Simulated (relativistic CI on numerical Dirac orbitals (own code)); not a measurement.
Energy levels of Bh33+

Computed by Dirac-Coulomb-Breit CI, separate exchange-only KLI orbitals for each configuration, model QED (radiative potential, 1s self-energy scaled to tabulated hydrogen-like ionisation energies), unscaled Slater integrals (own radial code, finite nucleus).

Configuration list (outside the closed core [Kr] 4d10 4f14): 5s2 5p6 5d6, 5s2 5p6 5d5 5f, 5s2 5p5 5d7, 5s2 5p6 5d5 6s, 5s2 5p6 5d5 5g, 5s2 5p5 5d6 5f, 5s 5p6 5d7, 5s2 5p6 5d4 5f 6s, 5s2 5p6 5d5 6p, 5s2 5p5 5d6 5g, 5s 5p6 5d6 5f, 5s2 5p6 5d4 6s 6p, 5s2 5p6 5d5 7s, 5s 5p6 5d6 6s, 5p6 5d7 6p, 5s2 5p6 5d4 6s2, 5s2 5p6 5d3 5f 6s2, 5s2 5p6 5d3 5g 6s2, 5s2 5p5 5d4 5f 6s2, 5p6 5d8, 5p5 5d9, 5p5 5d8 5f. Double excitations out of closed p, d and f shells are left out; levels of such configurations are missing from the list, as are those of other unlisted configurations, and high levels can miss mixing partners. These lack a partner that the ground configuration has and come out too high: 5s2 5p5 5d6 5g.

The lowest level is 5s2 5p6 5d6 3F_4, with 41 % of that term; Hund's rules for 5s2 5p6 5d6 give 5D with J = 4, of which the calculation keeps J, while another term leads.

```csv
No.,Configuration,Term,J,E (cm⁻¹),%,Landé g,jj configuration (%)
1,5s2 5p6 5d6,3F,4,0,41,1.233,5d5/2^2 (98)
2,5s2 5p6 5d6,3P,2,19995,37,1.250,5d5/2^2 (98)
3,5s2 5p6 5d6,3P,0,72398,57,,5d5/2^2 (95)
4,5s2 5p6 5d6,5D,3,211171,58,1.338,5d3/2^3 5d5/2^3 (98)
5,5s2 5p6 5d6,5D,4,213847,45,1.189,5d3/2^3 5d5/2^3 (98)
6,5s2 5p6 5d6,5D,1,225039,43,1.240,5d3/2^3 5d5/2^3 (98)
7,5s2 5p6 5d6,3G,5,234788,61,1.133,5d3/2^3 5d5/2^3 (99)
8,5s2 5p6 5d6,3H,6,235855,64,1.104,5d3/2^3 5d5/2^3 (99)
9,5s2 5p6 5d6,3F,2,253489,47,0.993,5d3/2^3 5d5/2^3 (98)
10,5s2 5p6 5d6,3D,3,257287,31,1.063,5d3/2^3 5d5/2^3 (98)
11,5s2 5p6 5d6,3P,0,277085,60,,5d3/2^3 5d5/2^3 (94)
12,5s2 5p6 5d6,3P,1,291405,70,1.264,5d3/2^3 5d5/2^3 (98)
13,5s2 5p6 5d6,1G,4,294294,46,1.053,5d3/2^3 5d5/2^3 (97)
14,5s2 5p6 5d6,3D,2,295756,28,1.131,5d3/2^3 5d5/2^3 (95)
15,5s2 5p6 5d6,3F,3,297152,57,1.066,5d3/2^3 5d5/2^3 (99)
16,5s2 5p6 5d6,5D,2,439685,64,1.435,5d3/2^2 5d5/2^4 (98)
17,5s2 5p6 5d6,5D,0,448043,64,,5d3/2^2 5d5/2^4 (98)
18,5s2 5p6 5d6,3H,4,455658,41,1.108,5d3/2^2 5d5/2^4 (99)
19,5s2 5p6 5d6,5D,3,461391,33,1.204,5d3/2^2 5d5/2^4 (97)
20,5s2 5p6 5d6,3H,5,466424,61,1.094,5d3/2^2 5d5/2^4 (99)
21,5s2 5p6 5d6,1I,6,476055,64,1.056,5d3/2^2 5d5/2^4 (99)
22,5s2 5p6 5d6,3F,3,483046,43,0.990,5d3/2^2 5d5/2^4 (98)
23,5s2 5p6 5d6,3D,1,486236,51,0.987,5d3/2^2 5d5/2^4 (97)
24,5s2 5p6 5d6,1G,4,494326,49,1.044,5d3/2^2 5d5/2^4 (98)
25,5s2 5p6 5d6,3F,2,497413,35,1.050,5d3/2^2 5d5/2^4 (98)
26,5s2 5p6 5d6,3F,2,530267,63,0.914,5d3/2^2 5d5/2^4 (98)
27,5s2 5p6 5d6,3F,4,538629,62,1.163,5d3/2^2 5d5/2^4 (98)
28,5s2 5p6 5d6,1D,2,581570,75,1.024,5d3/2^2 5d5/2^4 (97)
29,5s2 5p6 5d6,1S,0,629340,78,,5d3/2^2 5d5/2^4 (96)
30,5s2 5p6 5d6,3P,1,688999,59,1.498,5d3/2 5d5/2^5 (99)
31,5s2 5p6 5d6,1G,4,720849,36,1.037,5d3/2 5d5/2^5 (98)
32,5s2 5p6 5d6,3P,2,734099,29,1.176,5d3/2 5d5/2^5 (98)
33,5s2 5p6 5d6,3F,3,738318,37,1.070,5d3/2 5d5/2^5 (98)
34,5s2 5p6 5d6,3P,0,956458,61,,5d5/2^6 (98)
35,5p5 5d7(4F),5G°,6,1422598,61,1.260,5p3/2^3 5d5/2^3 (95)
36,5p5 5d7(2G),3G°,5,1438964,42,1.232,5p3/2^3 5d5/2^3 (91)
37,5p5 5d7(2P),3D°,3,1442382,47,1.230,5p3/2^3 5d5/2^3 (91)
38,5p5 5d7(2D),3P°,0,1443597,58,,5p3/2^3 5d5/2^3 (97)
39,5p5 5d7(2D),3F°,4,1461872,17,1.168,5d5/2 5f5/2 (52)
40,5p5 5d7(2P),3P°,2,1465968,28,1.279,5p3/2^3 5d5/2^3 (76)
41,5d5(2D) 5f,3F°,3,1475862,14,1.141,5d5/2 5f5/2 (76)
42,5p5 5d7(2D),3F°,4,1486355,38,1.198,5p3/2^3 5d5/2^3 (68)
43,5d5(4P) 5f,5D°,1,1489990,17,1.166,5d5/2 5f5/2 (66)
44,5d5(2F) 5f,3F°,2,1493193,16,1.104,5d5/2 5f5/2 (59)
45,5p5 5d7(2D),3P°,2,1501522,21,1.136,5p3/2^3 5d5/2^3 (59)
46,5d5(2D) 5f,3H°,5,1507031,18,1.092,5d5/2 5f5/2 (88)
47,5d5(4P) 5f,5D°,0,1515715,40,,5d5/2 5f5/2 (93)
48,5p5 5d7(4F),3F°,4,1517424,25,1.148,5p3/2^3 5d5/2^3 (54)
49,5p5 5d7(2D),3D°,3,1535746,43,1.255,5p3/2^3 5d5/2^3 (86)
50,5p5 5d7(2P),3D°,3,1545389,26,1.240,5p3/2^3 5d5/2^3 (57)
51,5d5(4P) 5f,5G°,6,1563342,29,1.211,5d5/2 5f7/2 (94)
52,5p5 5d7(2D),3D°,1,1564500,23,1.163,5p3/2^3 5d5/2^3 (79)
53,5d5(4P) 5f,5D°,1,1572313,18,1.259,5p3/2^3 5d5/2^3 (41)
54,5d5(2D) 5f,3F°,4,1576149,19,1.212,5d5/2 5f7/2 (64)
55,5d5(2F) 5f,3D°,2,1606946,19,1.200,5d5/2 5f7/2 (62)
56,5d5(2D) 5f,3G°,5,1607919,18,1.113,5d5/2 5f7/2 (61)
57,5s2 5p6 5d5 5f,3G°,3,1613041,19,1.107,5d5/2 5f7/2 (68)
58,5p5 5d7(4F),5G°,5,1649561,58,1.244,5p3/2^3 5d3/2^3 5d5/2^4 (94)
59,5d5(4P) 5f,3D°,1,1658269,31,0.823,5d5/2 5f7/2 (63)
60,5p5 5d7(4F),5F°,4,1663584,31,1.181,5p3/2^3 5d3/2^3 5d5/2^4 (73)
61,5p5 5d7(2H),3H°,6,1663988,45,1.170,5p3/2^3 5d3/2^3 5d5/2^4 (92)
62,5p5 5d7(4F),3D°,2,1665852,31,1.163,5p3/2^3 5d3/2^3 5d5/2^4 (74)
63,5p5 5d7(4F),5D°,3,1669404,16,1.261,5p3/2^3 5d3/2^3 5d5/2^4 (43)
64,5p5 5d7(4P),5D°,4,1669927,32,1.246,5p3/2^3 5d3/2^3 5d5/2^4 (69)
65,5s2 5p5 5d7,3G°,3,1674977,18,1.102,5p3/2^3 5d3/2^3 5d5/2^4 (82)
66,5d5(2F) 5f,3P°,0,1675280,26,,5d3/2^3 5d5/2^2 5f5/2 (59)
67,5p5 5d7(4P),3P°,1,1676235,41,1.437,5p3/2^3 5d3/2^3 5d5/2^4 (81)
68,5p5 5d7(4P),5P°,2,1680359,13,1.312,5p3/2^3 5d3/2^3 5d5/2^4 (56)
69,5p5 5d7(2H),3H°,5,1685379,21,1.102,5p3/2^3 5d3/2^3 5d5/2^4 (50)
70,5p5 5d7(4P),5D°,4,1686851,20,1.152,5p3/2^3 5d3/2^3 5d5/2^4 (60)
```

Energies count from the lowest computed level; ° marks odd parity. Percentages are summed over parent terms; the parents shown are those of the largest component, closed shells are left out there. Filled j subshells are mostly left out of the jj labels.

The mean weight of the leading LS term, summed over parents, in these 70 levels is 40 %, and that of the leading jj configuration (from the same eigenvectors) 84 %, so jj coupling describes them better and the LS labels are nominal.

At this charge energies of transitions that change n are usually good to better than 1 %, and those within a shell (Δn = 0) to a few per cent. Terms inside the open d or f shell come out 10 to 20 % too wide with unscaled integrals.

LS names give the leading component of a level, which can be under half, so a name can repeat, a term be missing and a line seem to break the LS rules.

Cost: the run behind this needed 19 s of wall time on one thread of Arm Neoverse V1. The host was shared, so the time is rough.
